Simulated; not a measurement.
Results of a calculation; reference values are marked as such.
Problem. The mean radii <r> (bohr) of the occupied orbitals of an atom or ion are listed with their occupations. Code: a radial shooting solver on a logarithmic mesh with Libxc functionals. Model: scalar-relativistic Kohn-Sham, LB94 model potential, spin-polarised, spherical densities, finite nucleus; Fermi nuclear charge, rms radius of each element as measured or else 0.836 A^(1/3) + 0.57 fm.

| orbital | occ. | <r> |
|---|---|---|
| 1s down | 1 | 0.01342 |
| 1s up | 1 | 0.01342 |
| 2s up | 1 | 0.05631 |
| 2s down | 1 | 0.05630 |
| 2p up | 3 | 0.05259 |
| 2p down | 3 | 0.05259 |
| 3s up | 1 | 0.1443 |
| 3s down | 1 | 0.1443 |
| 3p up | 3 | 0.1481 |
| 3p down | 3 | 0.1482 |
| 3d up | 5 | 0.1345 |
| 3d down | 5 | 0.1346 |
| 4s up | 1 | 0.2950 |
| 4s down | 1 | 0.2949 |
| 4p up | 3 | 0.3111 |
| 4p down | 3 | 0.3110 |
| 4d up | 5 | 0.3107 |
| 4d down | 3 | 0.3106 |

Name the element and its charge. Open shells, if any, are filled with parallel spins first.

Solution. Z = 93, neptunium, charge +49: Np49+ in [Kr] 4d8. The 1s radius gives Z: for a bare nucleus <r> = (2 gamma + 1)/(2Z) with gamma = sqrt(1 - (Z/c)^2), 0.01327 bohr for Z = 93, and screening makes it slightly larger (0.01342 here). The occupations add up to 44, and the charge is Z minus that.

Time and hardware: the run behind this took 0.38 s of wall time on one thread (processor not recorded).
